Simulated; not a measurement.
Es14+, 85 electrons, occupied as [Hg] 5f4 6p1. All-electron calculation, scalar-relativistic Kohn-Sham, exchange-only LDA, spin-polarised, spherical densities, point nucleus; open shells are filled with parallel spins first (spin-orbit coupling, left out, can overturn this in heavy ions). Program: a radial shooting solver on a logarithmic mesh with Libxc functionals.

Normalised radial functions P(r) = r R(r), r in bohr:

```
   r/bohr * 6p down (the largest magnitude, 1.01, reaches the edge; | marks zero)
 0.001188                             *
 0.001585                             *
 0.002097                             *
 0.002797                             |*
 0.003701                             |*
 0.004936                             |*
 0.006531                             | *
 0.008711                             |  *
  0.01153                             |   *
  0.01537                             |    *
  0.02034                             |     *
  0.02691                             |     *
   0.0359                             |    *
   0.0475                             | *
  0.06335                          *  |
  0.08382                     *       |
   0.1118                     *       |
   0.1479                            *|
   0.1973                             |        *
    0.261                             |           *
   0.3482                            *|
   0.4606              *              |
   0.6144               *             |
   0.8129                             |      *
    1.076                             |                          *
    1.435                             |                          *
    1.898                             |            *
    2.532                             |  *
     3.35                             *
```

6p down (empty): eigenvalue -230.65 eV, 4 radial nodes at r = 0.0539, 0.152, 0.345, 0.747 bohr, <r> = 1.27 bohr, 90 % of the charge inside 1.76 bohr.

Run time: the calculation behind this needed 0.38 s of wall time on one thread (processor not recorded).
